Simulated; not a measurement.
A set of 12 reactions (ligand exchange), with CCSD(T)/CBS values in kJ/mol:

| reaction | ΔE |
| --- | --- |
| `CC(Cl)B(F)F` + NH₃ → `NB(F)F` + `CCCl` | -113.7 |
| `N[SiH2]N[SiH](N)Cl` + CH₃SH → `CS[SiH](N)Cl` + `N[SiH2]N` | 18.2 |
| `O[SiH2][O][GeH3]` + `[GeH3][SeH]` → `[GeH3][Se][GeH3]` + `O[SiH2]O` | -28.6 |
| `[BH2][Al]1[CH2][NH]1` + `N=CF` → `BN=CF` + `[CH2]1[NH][AlH]1` | -130.4 |
| `C=C[SiH2][SiH3]` + `OBF` → `FBO[SiH2][SiH3]` + `C=C` | -80.1 |
| `BC(F)CC` + `N=C(O)[SiH3]` → `B/N=C(/O)[SiH3]` + `CCCF` | -117.9 |
| `C[BH][GeH2][SiH3]` + `[CH3][Al]([OH])[SiH3]` → `[CH3][Al]([SiH3])[O][SiH3]` + `C[BH][GeH3]` | -82.3 |
| `O[SiH2]/C=[CH]\[GeH2][OH]` + `[OH][AlH2]` → `O[SiH2][O][AlH2]` + `C=[CH][GeH2][OH]` | -128.5 |
| `[OH][Ga]([SH])[Br]` + HCl → `[OH][Ga]([SH])[Cl]` + HBr | 6.7 |
| `C[SiH2][NH][GeH3]` + `N=CBO` → `OB/C=[N]/[GeH3]` + `C[SiH2]N` | 25.8 |
| `O[SiH2][O][GeH3]` + `CC(O)=S` → `CC(=S)O[SiH2]O` + `[OH][GeH3]` | 53.0 |
| `O=C=C[SiH3]` + `CC(C)=N` → `CC(C)=N[SiH3]` + `C=C=O` | 4.4 |

Computed with an electronic-structure code on PBE0-D4/def2-TZVP structures; ΔE is electronic, products minus reactants. CBS: MP2 limit from def2 TZ/QZ plus the TZ coupled-cluster correction, frozen cores. This one scheme is used for every species. Double bonds are as drawn, so ΔE can hold a change between cis and trans. Functionals use def2-TZVPP. B3LYP here is the variant with VWN-RPA as its local correlation; programs differ in this. For Br, Ga, Ge, Se outer-core shells are correlated without core-valence functions, which leaves a few kJ/mol of doubt a bond. Scalar relativity is left out up to krypton. Each species was taken in one conformer, which may not be the lowest.

Q: Give the mean, mean absolute and largest difference (level minus CCSD(T)/CBS, kJ/mol) for: PBE-D4, r2SCAN-D4, PBE0-D4, B3LYP-D4, ωB97X-V, ωB97M-V, HF/def2-TZVPP, MP2/def2-TZVPP, CCSD/def2-TZVPP, CCSD(T)/def2-TZVPP, HF/def2-QZVPP, MP2/def2-QZVPP, SCS-MP2/def2-QZVPP, CCSD/CBS(def2). (Best estimate.)

A: the program gave:
```
             level  mean  mean absolute  largest
            PBE-D4   1.1            8.2     22.7
         r2SCAN-D4  -1.8            3.9    -10.6
           PBE0-D4   0.3            5.1     13.2
          B3LYP-D4  -3.5            4.7    -13.8
           ωB97X-V  -0.2            2.1      6.4
           ωB97M-V  -1.0            2.3     -9.4
     HF/def2-TZVPP  -5.8           12.8    -34.1
    MP2/def2-TZVPP  -1.3            2.2     -8.2
   CCSD/def2-TZVPP   0.3            3.3      7.3
CCSD(T)/def2-TZVPP   1.0            2.0      5.5
     HF/def2-QZVPP  -6.2           13.6    -37.0
    MP2/def2-QZVPP  -2.0            2.4     -9.1
SCS-MP2/def2-QZVPP  -2.3            3.5    -11.7
    CCSD/CBS(def2)  -0.7            2.0     -4.5
```

The largest T1 diagnostic in the set is 0.017, for `CC(O)=S` (customary mark 0.02).

CCSD(T)/CBS is a level of theory with its own doubt, and the functionals carry their triple-zeta basis error, so these figures describe this set and don't rank the functionals.

Wall-clock times of runs on species here (2 to 14 atoms): PBE-D4/def2-TZVPP single point (47 runs), 0.25 to 7 s each on 2 to 4 threads, plus one NVIDIA H100 GPU for 3 of the runs; B3LYP-D4/def2-TZVPP single point (47 runs), 0.25 to 11 s each on 2 to 4 threads, plus one NVIDIA H100 GPU for 3 of the runs; wB97X-V/def2-TZVPP single point (47 runs), 0.6 to 17 s each on 2 to 4 threads, plus one NVIDIA H100 GPU for 3 of the runs; CCSD(T)/def2-QZVPP single point (12 runs), 0.95 s to 5.7 min each on 2 to 4 threads, plus one NVIDIA H100 GPU for 3 of the runs; PBE0-D4/def2-TZVP relaxation (47 runs), 0.65 s to 3.7 min each on 2 to 4 threads, plus one NVIDIA H100 GPU for 3 of the runs; PBE0-D4/def2-TZVP vibrational analysis (37 runs), 1.5 s to 4.8 min each on 2 to 4 threads. They ran on various AMD EPYC, Arm Neoverse and Intel Xeon processors (where recorded). Some hosts and some GPUs were shared, so the times are rough. The program was a development build.
